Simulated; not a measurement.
`C#CBF`. The species carries charge 0 and has multiplicity 1.

Cartesian coordinates in Å:
```
C -1.128 1.066 -0.394
C -0.281 0.266 -0.081
B 0.797 -0.755 0.243
F 1.119 -0.986 1.502
H -1.878 1.774 -0.662
H 1.372 -1.365 -0.608
```

(1) List the harmonic frequencies (cm⁻¹, unscaled) at PBE0-D4/def2-TZVP. (Estimate.)

(2) Is this a minimum?

(3) Give the ideal-gas thermochemistry at 298.15 K and 1 bar (rigid rotor, harmonic oscillator; point group Cs, symmetry number 1).

Answers

(1) The program gave: 195, 242, 526, 697, 777, 894, 896, 1112, 1357, 2190, 2645, 3466.

(2) Yes, all 12 modes are real.

(3) Zero-point energy 89.7 kJ/mol; H(298) − E = 103.8 kJ/mol; entropy 279.8 J/(mol·K), of which translation 159.0, rotation 97.8, vibration 22.9; G(298) − E = 20.4 kJ/mol.

Wall times of runs on this molecule (6 atoms): PBE0-D4/def2-TZVP relaxation, 8.5 s; PBE0-D4/def2-TZVP vibrational analysis, 37 s. They ran on 2 threads (processor not recorded). The program was a development build.
